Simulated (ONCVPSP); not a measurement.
## Before and after: ONCV potential for Pa (Z = 91)

```json
{"Element": "protactinium", "Generator": "ONCVPSP 4.0.1", "Type": "optimised norm-conserving Vanderbilt (ONCV)", "Functional": "PBEsol", "Relativity": "scalar-relativistic", "Frozen core": "[Xe] 4f14 5d10", "Valence charge": "13", "Reference configuration": "5f2 6s2 6p6 6d2 7s1", "Partial waves": "6s+7s: rc 2.25 bohr, ncon 3, nbas 6, qcut 4.6 1/bohr, 2 projectors; 6p: rc 3.20 bohr, ncon 4, nbas 8, qcut 4.1 1/bohr, 2 projectors, debl 1.6 Ha; 6d: rc 2.95 bohr, ncon 3, nbas 8, qcut 3 1/bohr, 1 projector; 5f: rc 1.30 bohr, ncon 3, nbas 7, qcut 9.4 1/bohr, 2 projectors, debl 1.6 Ha", "Local potential": "polynomial inside 1.20 bohr (lpopt 3, dvloc0 4 Ha)", "Core correction": "Teter function, fcfact 5.75, rcfact 1"}
```

All-electron outer shells of the reference configuration (PBEsol, scalar-relativistic, ld1.x):

```json
{"shell": "5d", "level (eV)": "-92.26", "outermost node (bohr)": "0.43", "outermost maximum (bohr)": "0.82"}
{"shell": "6s", "level (eV)": "-44.89", "outermost node (bohr)": "0.80", "outermost maximum (bohr)": "1.39"}
{"shell": "6p", "level (eV)": "-21.65", "outermost node (bohr)": "0.91", "outermost maximum (bohr)": "1.65"}
{"shell": "7s", "level (eV)": "-3.87", "outermost node (bohr)": "1.80", "outermost maximum (bohr)": "3.58"}
{"shell": "6d", "level (eV)": "-1.93", "outermost node (bohr)": "1.10", "outermost maximum (bohr)": "2.53"}
{"shell": "5f", "level (eV)": "-1.60", "outermost node (bohr)": "0.45", "outermost maximum (bohr)": "1.11"}
```

Change: s: qcut 4; p: qcut 3.5; d: qcut 2.6; f: qcut 8.1.

Cutoffs: the cutoffs (Ha) at which the residual kinetic energy of the hardest occupied pseudo-wave falls to 1 and 0.1 mHa per electron; they do not see the model core or the augmentation charge, which bear on the density cutoff. Errors are all-electron minus pseudo energies relative to the spin-unpolarised reference configuration.

Problem. How do hardness, ghosts and transferability respond?

Solution. The potential gets harder (42 Ha and 114 Ha → 113 Ha and 178 Ha); both files keep a bound ghost (s); of the 3 tests that both files solve, the error grows in 2 and shrinks in 0 by more than 15 % and 0.3 meV (median size 4.5 → 5.4 meV).

| quantity | base | changed |
| --- | --- | --- |
| cutoff, loose | 42 Ha | 113 Ha |
| cutoff, tight | 114 Ha | 178 Ha |
| loose cutoff by channel | s 8.2 Ha, p 4.8 Ha, d 4.0 Ha, f 42 Ha | s 6.9 Ha, p 4.6 Ha, d 4.6 Ha, f 113 Ha |
| bound ghosts | s | s |
| GHOST(+) flags under 300 eV | p at 53.7 eV | p at 54.9 eV |
| tests with a reliable result | 3 of 4 | 3 of 4 |
| error for 5f2 6s2 6p6 6d1 7s2, meV [ΔE -1.87 eV] | -2.9 | -3.5 |
| error for 5f2 6s2 6p6 6d1 7s1, meV [ΔE 4.75 eV] | -4.5 | -5.4 |
| error for 5f3 6s2 6p6 6d0 7s1, meV [ΔE 5.09 eV] | -91 | -103 |
| s: phases at 2.29 bohr within 0.05 rad from the reference energy up to (Ha; the scan ends near 5) | to the end of the scan | to the end of the scan |
| p: phases at 3.26 bohr within 0.05 rad from the reference energy up to (Ha; the scan ends near 5) | 1.8 | 1.8 |
| d: phases at 2.99 bohr within 0.05 rad from the reference energy up to (Ha; the scan ends near 5) | 0.8 | 0.9 |
| f: phases at 1.32 bohr within 0.05 rad from the reference energy up to (Ha; the scan ends near 5) | to the end of the scan | to the end of the scan |
| rms error of d²Exc/dni dnj with the model core, mHa | 3.12 | 3.15 |

 A true bound ghost makes a file unfit for plane-wave use even where its test errors are small: the radial tests pick states by their node count and pass the ghost by.

Cost: two timed runs behind this needed 7.4 s of wall time each, on one thread (processor not recorded).
